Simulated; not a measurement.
Species: N3+. Configuration: [He] 3s2 (not the ground configuration). All-electron calculation, scalar-relativistic Kohn-Sham, r2SCAN, spin-polarised, spherical densities, finite nucleus; meta-GGA in the generalised Kohn-Sham scheme; Fermi nuclear charge, rms radius 2.5582 fm. Program: a radial shooting solver on a logarithmic mesh with Libxc functionals.

X-ray form factor f0, the Fourier transform of the density (f0(0) = 4):

| sin(theta)/lambda (1/angstrom) | f0 (electrons) |
|---|---|
| 0.05 | 3.735 |
| 0.1 | 3.108 |
| 0.15 | 2.466 |
| 0.2 | 2.051 |
| 0.25 | 1.893 |
| 0.3 | 1.888 |
| 0.4 | 1.939 |
| 0.5 | 1.864 |
| 0.6 | 1.726 |
| 0.8 | 1.474 |
| 1 | 1.270 |
| 1.25 | 1.038 |
| 1.5 | 0.831 |
| 2 | 0.515 |

Cost: the calculation behind this took 0.17 s on one thread (processor not recorded).
